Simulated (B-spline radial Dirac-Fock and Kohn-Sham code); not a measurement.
**Conversion-electron coefficients: Np, 19.7 keV**

Z = 93 (neptunium), transition energy 19.7 keV. Calculated with a radial B-spline solver, using a Dirac-Hartree-Slater potential of the neutral atom with a Latter tail (no hole, which puts coefficients of high multipoles low close above an edge), finite nucleus with surface currents. The K shell is not open to conversion at this energy. Subshells that would emit electrons below 1 keV are left out.

The run's input, task.json:

```json
{"items": [{
  "Z": 93,
  "q": 0,
  "cfg": [[1, 0, 2], [2, 0, 2], [2, 1, 6], [3, 0, 2], [3, 1, 6], [3, 2, 10], [4, 0, 2], [4, 1, 6], [4, 2, 10], [4, 3, 14], [5, 0, 2], [5, 1, 6], [5, 2, 10], [5, 3, 4], [6, 0, 2], [6, 1, 6], [6, 2, 1], [7, 0, 2]],
  "A": 237,
  "rrms": 5.7436,
  "do": "conversion",
  "gamma": [19.7],
  "edges": {"L3": 17610.0, "M1": 5739.0, "M2": 5366.0, "M3": 4435.0, "M4": 3849.0, "M5": 3664.0, "N1": 1501.0, "N2": 1328.0, "N3": 1085.0, "N4": 816.0, "N5": 771.0, "N6": 414.0, "N7": 403.0, "O1": 338.0, "O2": 274.0, "O3": 206.0, "O4": 109.0, "O5": 101.0}
}]}
```

Run with: `python xray2_run.py task.json out`

```tsv
subshell	electron energy (keV)	E4	E5	M2	M3	M4
L3	2.09	2.35e+07	1.03e+08	37100	2.39e+07	1.87e+09
M1	13.96	167000	3.89e+06	17500	1.02e+06	3.55e+07
M2	14.33	3.44e+07	1.24e+09	883	33200	968000
M3	15.27	2.87e+07	9.37e+08	11000	8.23e+06	1.15e+09
M4	15.85	8.25e+07	1.34e+10	209	86700	1.07e+07
M5	16.04	9.87e+07	1.40e+10	9.11	224000	3.83e+08
total		3.71e+08	4.43e+10	77800	3.72e+07	4.11e+09
```

Question: For a pure E5 transition, what fraction of decays emits a photon?

Answer: 1/(1 + α) = 2.26e-11 with the total α = 4.43e+10; the total includes the outer subshells that are not listed.
